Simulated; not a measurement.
`B[SiH2][GeH3]` + `BNC` → `BN(B)C` + `[SiH3][GeH3]`  (cleavage of the B–Si bond)

Isolated molecules relaxed with PBE0-D4/def2-TZVP; ΔE leaves out vibrations. CCSD(T)/CBS is the MP2 limit (def2-TZVPP, def2-QZVPP) plus CCSD(T) − MP2 in def2-TZVPP, frozen cores. This one scheme is used for every species. DFT in def2-TZVPP. For Ge outer-core shells are correlated without core-valence functions, which leaves a few kJ/mol of doubt a bond. Scalar relativity is left out up to krypton.

```csv
level,ΔE (kcal/mol)
BLYP-D4,-25.3
r2SCAN-D4,-24.8
HF/def2-SVP,-30.0
CCSD/CBS(def2),-26.9
```

(1) What does CCSD(T)/CBS give? (Estimate.)

Largest T1 diagnostic among the species: 0.013.

## Answers

(1) Computed: -26.7 kcal/mol. The listed levels differ from it by 1.4, 1.9, -3.3, -0.2 kcal/mol.

In def2-TZVPP, CCSD(T) changes the Hartree–Fock value by +2.5 kcal/mol (the triples alone add +0.1 kcal/mol) and MP2 changes it by +0.8 kcal/mol. From PBE to PBE0 (25 % exact exchange), in def2-TZVPP and without D4, ΔE moves by −1.5 kcal/mol.

CCSD(T)/CBS has its own doubt, a few kJ/mol and more with outer-core shells, so smaller differences from it don't rank the levels.

Wall-clock times of runs on species here (8 to 11 atoms): PBE0-D4/def2-TZVPP single point (4 runs), 0.8 to 4 s each; PBE0-D4/def2-TZVP vibrational analysis (4 runs), 26 s to 2.6 min each. They ran on 2 to 4 threads of various AMD EPYC and Arm Neoverse processors (where recorded). Some hosts were shared with other jobs. The program was a development build.
